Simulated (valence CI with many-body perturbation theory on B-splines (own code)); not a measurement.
Results of a calculation; reference values are marked as such.
Level structure of No⁸⁷⁺

Method: valence CI with perturbative core correlation (CI+MBPT): five valence electrons over a frozen Dirac-Fock core [Ne], radial functions for each j: 11 s, 11 p, 10 d, 8 f, 5 g, 2 h, with the one-electron correlation potential Σ1 (screened to all orders), the two-electron term Σ2, the three-electron term Σ3, Breit, model QED; selected single and double excitations, second order for the rest, scaled by the run's own slope (own B-spline code, finite nucleus).

The last digits are not significant, and no measured levels were compared; by estimate large intervals hold to a few tenths of a per cent, small ones and those within an open d or f shell to about a per cent. Among the levels kept, up to 3500 cm⁻¹ of a level comes from second order outside the variational space, and about a tenth of that is noise between levels of different J, which matters for small intervals.

Levels 46 to 90 of 175, with energies above the lowest level, (3s^2 3p1/2^2 3p3/2) J=3/2. "Leading %" is the weight of the configuration and term that name the level; weights of strongly mixed levels are sums over their largest components and can fall short. In the jj column 3d3/2^4 stands for four electrons in 3d with j = 3/2.

| No. | Configuration | Term | J | E (eV) | Leading % | g | Second component | Leading jj |
| --- | --- | --- | --- | --- | --- | --- | --- | --- |
| 46 | 3s 3p3 3d | 2P° | 3/2 | 2832.8 | 25 | 1.341 | 10 % 3s 3p3 3d 4P° | 3s 3p1/2^2 3p3/2 3d5/2 (76 %) |
| 47 | 3s2 3p 3d2 | 4G° | 5/2 | 2835.7 | 12 | 1.050 | 12 % 3s2 3p 3d2 2F° | 3s^2 3p1/2 3d3/2 3d5/2 (59 %) |
| 48 | 3s2 3p 3d2 | 4D° | 3/2 | 2839.2 | 43 | 1.122 | 18 % 3s2 3p 3d2 2D° | 3s^2 3p1/2 3d3/2 3d5/2 (96 %) |
| 49 | 3s2 3p 3d2 | 2H° | 9/2 | 2843.2 | 56 | 0.987 | 31 % 3s2 3p 3d2 2G° | 3s^2 3p1/2 3d3/2 3d5/2 (99 %) |
| 50 | 3s2 3p 3d2 | 4P° | 1/2 | 2845.3 | 42 | 1.631 | 25 % 3s2 3p 3d2 4D° | 3s^2 3p1/2 3d3/2 3d5/2 (86 %) |
| 51 | 3s2 3p 3d2 | 4D° | 5/2 | 2908.5 | 13 | 1.132 | 13 % 3s2 3p 3d2 4F° | 3s^2 3p1/2 3d3/2 3d5/2 (68 %) |
| 52 | 3s2 3p 3d2 | 2F° | 7/2 | 2910.0 | 40 | 1.097 | 23 % 3s2 3p 3d2 2G° | 3s^2 3p1/2 3d3/2 3d5/2 (80 %) |
| 53 | 3s2 3p 3d2 | 2P° | 3/2 | 2921.6 | 22 | 1.294 | 16 % 3s2 3p 3d2 4D° | 3s^2 3p1/2 3d3/2 3d5/2 (74 %) |
| 54 | 3s 3p2 3d2 | 4F | 7/2 | 3130.3 | 30 | 1.188 | 13 % 3s 3p2 3d2 6F | 3s 3p1/2^2 3d3/2 3d5/2 (99 %) |
| 55 | 3s 3p2 3d2 | 4F | 5/2 | 3135.2 | 24 | 1.147 | 14 % 3s 3p2 3d2 6G | 3s 3p1/2^2 3d3/2 3d5/2 (100 %) |
| 56 | 3s 3p2 3d2 | 4P | 3/2 | 3146.7 | 30 | 1.528 | 22 % 3s 3p2 3d2 6D | 3s 3p1/2^2 3d3/2 3d5/2 (100 %) |
| 57 | 3s 3p2 3d2 | 2G | 9/2 | 3155.8 | 31 | 1.142 | 14 % 3s 3p2 3d2 4F | 3s 3p1/2^2 3d3/2 3d5/2 (99 %) |
| 58 | 3s 3p2 3d2 | 2F | 5/2 | 3160.9 | 25 | 1.091 | 12 % 3s 3p2 3d2 4G | 3s 3p1/2^2 3d3/2 3d5/2 (100 %) |
| 59 | 3s 3p2 3d2 | 2G | 7/2 | 3169.3 | 35 | 0.924 | 22 % 3s 3p2 3d2 4H | 3s 3p1/2^2 3d3/2 3d5/2 (100 %) |
| 60 | 3s 3p2 3d2 | 2P | 3/2 | 3174.0 | 23 | 1.094 | 8 % 3s 3p2 3d2 4D | 3s 3p1/2^2 3d3/2 3d5/2 (99 %) |
| 61 | 3s 3p2 3d2 | 2P | 1/2 | 3183.0 | 34 | 1.276 | 21 % 3s 3p2 3d2 4D | 3s 3p1/2^2 3d3/2 3d5/2 (99 %) |
| 62 | 3s2 3p 3d2 | 4D° | 7/2 | 3207.2 | 40 | 1.228 | 28 % 3s2 3p 3d2 2F° | 3s^2 3p1/2 3d5/2^2 (99 %) |
| 63 | 3s2 3p 3d2 | 2G° | 9/2 | 3213.1 | 37 | 1.109 | 26 % 3s2 3p 3d2 4G° | 3s^2 3p1/2 3d5/2^2 (100 %) |
| 64 | 3s2 3p 3d2 | 2P° | 3/2 | 3224.1 | 29 | 1.294 | 24 % 3s2 3p 3d2 2D° | 3s^2 3p1/2 3d5/2^2 (99 %) |
| 65 | 3s2 3p 3d2 | 2F° | 5/2 | 3227.5 | 39 | 1.070 | 29 % 3s2 3p 3d2 2D° | 3s^2 3p1/2 3d5/2^2 (99 %) |
| 66 | 3s2 3p 3d2 | 2P° | 1/2 | 3265.6 | 70 | 0.626 | 21 % 3s2 3p 3d2 4D° | 3s^2 3p1/2 3d5/2^2 (99 %) |
| 67 | 3s 3p2 3d2 | 4F | 9/2 | 3507.2 | 35 | 1.258 | 13 % 3s 3p2 3d2 6D | 3s 3p1/2^2 3d5/2^2 (99 %) |
| 68 | 3s 3p2 3d2 | 4P | 5/2 | 3529.9 | 23 | 1.332 | 16 % 3s 3p2 3d2 2D | 3s 3p1/2^2 3d5/2^2 (100 %) |
| 69 | 3s 3p2 3d2 | 2F | 7/2 | 3540.0 | 27 | 1.079 | 10 % 3s 3p2 3d2 2G | 3s 3p1/2^2 3d5/2^2 (99 %) |
| 70 | 3s 3p2 3d2 | 2D | 3/2 | 3549.0 | 27 | 1.037 | 15 % 3s 3p2 3d2 4F | 3s 3p1/2^2 3d5/2^2 (99 %) |
| 71 | 3s2 3p3 | 2P° | 3/2 | 3550.8 | 50 | 1.301 | 28 % 3s2 3p3 2D° | 3s^2 3p3/2^3 (99 %) |
| 72 | 3s 3p2 3d2 | 4P | 1/2 | 3576.7 | 42 | 1.957 | 20 % 3s 3p2 3d2 2S | 3s 3p1/2^2 3d5/2^2 (99 %) |
| 73 | 3s 3p4 | 4P | 3/2 | 3814.3 | 64 | 1.454 | 16 % 3s 3p4 2D | 3s 3p1/2 3p3/2^3 (81 %) |
| 74 | 3s 3p4 | 2D | 5/2 | 3846.1 | 57 | 1.277 | 27 % 3s 3p4 4P | 3s 3p1/2 3p3/2^3 (84 %) |
| 75 | 3s 3p4 | 2P | 1/2 | 3869.6 | 36 | 1.491 | 21 % 3s2 3p2 3d 4P | 3s 3p1/2 3p3/2^3 (56 %) |
| 76 | 3s 3p4 | 2P | 3/2 | 3874.9 | 31 | 1.188 | 20 % 3s 3p4 4P | 3s 3p1/2 3p3/2^3 (68 %) |
| 77 | 3s2 3p2 3d | 2F | 7/2 | 3912.6 | 40 | 1.079 | 29 % 3s2 3p2 3d 2G | 3s^2 3p3/2^2 3d3/2 (99 %) |
| 78 | 3s2 3p2 3d | 4D | 5/2 | 3921.4 | 23 | 1.140 | 22 % 3s2 3p2 3d 2F | 3s^2 3p3/2^2 3d3/2 (84 %) |
| 79 | 3s2 3p2 3d | 4D | 3/2 | 3934.5 | 24 | 1.101 | 15 % 3s2 3p2 3d 4P | 3s^2 3p3/2^2 3d3/2 (77 %) |
| 80 | 3s2 3p2 3d | 4P | 1/2 | 3941.4 | 31 | 1.624 | 29 % 3s 3p4 2P | 3s^2 3p3/2^2 3d3/2 (57 %) |
| 81 | 3s2 3p2 3d | 2D | 3/2 | 3954.8 | 48 | 0.834 | 17 % 3s 3p4 2D | 3s^2 3p3/2^2 3d3/2 (72 %) |
| 82 | 3s 3p3 3d | 6D° | 3/2 | 4120.4 | 30 | 1.245 | 21 % 3s 3p3 3d 4D° | 3s 3p1/2 3p3/2^2 3d3/2 (88 %) |
| 83 | 3s 3p3 3d | 6D° | 1/2 | 4132.3 | 47 | 2.156 | 20 % 3s 3p3 3d 4D° | 3s 3p1/2 3p3/2^2 3d3/2 (98 %) |
| 84 | 3s 3p3 3d | 4F° | 5/2 | 4137.0 | 36 | 1.185 | 25 % 3s 3p3 3d 6D° | 3s 3p1/2 3p3/2^2 3d3/2 (97 %) |
| 85 | 3s 3p3 3d | 4G° | 7/2 | 4154.5 | 38 | 1.149 | 18 % 3s 3p3 3d 4F° | 3s 3p1/2 3p3/2^2 3d3/2 (99 %) |
| 86 | 3s 3p3 3d | 2G° | 9/2 | 4174.5 | 49 | 1.129 | 39 % 3s 3p3 3d 4G° | 3s 3p1/2 3p3/2^2 3d3/2 (99 %) |
| 87 | 3p5 | 2P° | 3/2 | 4178.5 | 28 | 1.124 | 14 % 3s 3p3 3d 4F° | 3s 3p1/2 3p3/2^2 3d3/2 (64 %) |
| 88 | 3s 3p3 3d | 4F° | 3/2 | 4189.3 | 28 | 1.012 | 16 % 3p5 2P° | 3s 3p1/2 3p3/2^2 3d3/2 (77 %) |
| 89 | 3s 3p3 3d | 2F° | 7/2 | 4199.5 | 29 | 1.148 | 16 % 3s 3p3 3d 4F° | 3s 3p1/2 3p3/2^2 3d3/2 (83 %) |
| 90 | 3s 3p3 3d | 4D° | 1/2 | 4203.5 | 44 | 0.516 | 15 % 3s2 3p 3d2 4D° | 3s 3p1/2 3p3/2^2 3d3/2 (77 %) |

A run of the calculation behind this took 2.4 min of wall time on one thread of Arm Neoverse V1. The host was shared with other jobs, which can slow a run.
